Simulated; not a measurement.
System: AsH (charge 0, triplet). 
Geometry from a B3LYP-D3(BJ)/def2-TZVP optimisation:
```
As
H 1 1.5355
```
Charge 0, spin multiplicity 3.

Quantity: vertical ionisation energy (to the doublet state of charge +1; each state is the SCF solution reached for its spin), in eV. Conventions: valence correlation only, UHF/UKS for unpaired electrons, spin-orbit terms neglected. The frozen core is the preceding noble-gas configuration, with the filled d and f shells of earlier blocks. No relativistic terms. CBS(X,Y): correlation extrapolated as X^-3; Hartree-Fock from the larger set.

CCSD(T)/CBS(aug-cc-pVTZ,aug-cc-pVQZ) gives 9.70 eV.

Problem. Another calculation gave 9.56 eV. Which level was it?
A) B3LYP/def2-TZVPD
B) r2SCAN/def2-TZVPD
C) wB97X-V/def2-TZVPD

Solution. C, wB97X-V/def2-TZVPD. The others give 9.69 (B3LYP), 9.93 (r2SCAN) eV.
